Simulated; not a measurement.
Reactions of `CB[CH2][GaH2]`.

Computed with an electronic-structure code on PBE0-D4/def2-TZVP structures; ΔE is electronic, products minus reactants. CBS: MP2 limit from def2 TZ/QZ plus the TZ coupled-cluster correction, frozen cores. This one scheme is used for every species. Functionals use def2-TZVPP. B3LYP here is the variant with VWN-RPA as its local correlation; programs differ in this. def2 core potentials past Kr. For Ga, Sb, Se outer-core shells are correlated without core-valence functions, which leaves a few kJ/mol of doubt a bond. Scalar relativity is left out up to krypton. Each species was taken in one conformer, which may not be the lowest. Close contacts that the SMILES don't draw, and that count in the energies: H···Al 1.95 Å in `CB[NH][AlH2]`; Se···B 2.35 Å in `CBC[SeH]`.

| reaction | CCSD(T)/CBS(def2) (kcal/mol) |
| --- | --- |
| `CB[CH2][GaH2]` + `BCC(O)=S` → `B[CH2][GaH2]` + `CBCC(O)=S` | -1.9 |
| `CB[CH2][GaH2]` + `[SiH3]S` → `CBS[SiH3]` + `[CH3][GaH2]` | -13.4 |
| `CB[CH2][GaH2]` + `C[Si](C)(C)F` → `C[Si](C)(C)[GaH2]` + `CBCF` | ? |
| `CB[CH2][GaH2]` + `OC([SiH3])S` → `CSC(O)[SiH3]` + `B[CH2][GaH2]` | 11.1 |
| `CB[CH2][GaH2]` + `[OH][SbH2]` → `C[BH][SbH2]` + `O[CH2][GaH2]` | 33.5 |
| `CB[CH2][GaH2]` + disilane → `CB[SiH3]` + `[SiH3][CH2][GaH2]` | 12.1 |
| `CB[CH2][GaH2]` + ethanol → `CC[O][GaH2]` + `CBC` | -9.9 |
| `CB[CH2][GaH2]` + CH₃NH₂ → `CBNC` + `[CH3][GaH2]` | ? |
| `CB[CH2][GaH2]` + `[NH2][AlH2]` → `CB[NH][AlH2]` + `[CH3][GaH2]` | -19.2 |
| `CB[CH2][GaH2]` + `P[SiH2][SeH]` → `P[SiH2][GaH2]` + `CBC[SeH]` | ? |

**Question.** Fill in the missing values. (An estimate is asked.)

**Answer.** The program gave: `CB[CH2][GaH2]` + `C[Si](C)(C)F` → `C[Si](C)(C)[GaH2]` + `CBCF`: +65.3 kcal/mol; `CB[CH2][GaH2]` + CH₃NH₂ → `CBNC` + `[CH3][GaH2]`: -27.1 kcal/mol; `CB[CH2][GaH2]` + `P[SiH2][SeH]` → `P[SiH2][GaH2]` + `CBC[SeH]`: +21.8 kcal/mol.

Largest T1 diagnostic: 0.016, for `BCC(O)=S`.

Wall times of runs on species here (5 to 16 atoms): PBE0-D4/def2-TZVPP single point (28 runs), 1.1 to 4.8 s each on 2 to 4 threads, plus one NVIDIA H100 GPU for one of the runs; PBE0-D4/def2-TZVP vibrational analysis (23 runs), 20 s to 3.4 min each on 2 to 4 threads. They ran on various AMD EPYC, Arm Neoverse and Intel Xeon processors (where recorded). Some hosts and some GPUs were shared with other jobs. The program was a development build.
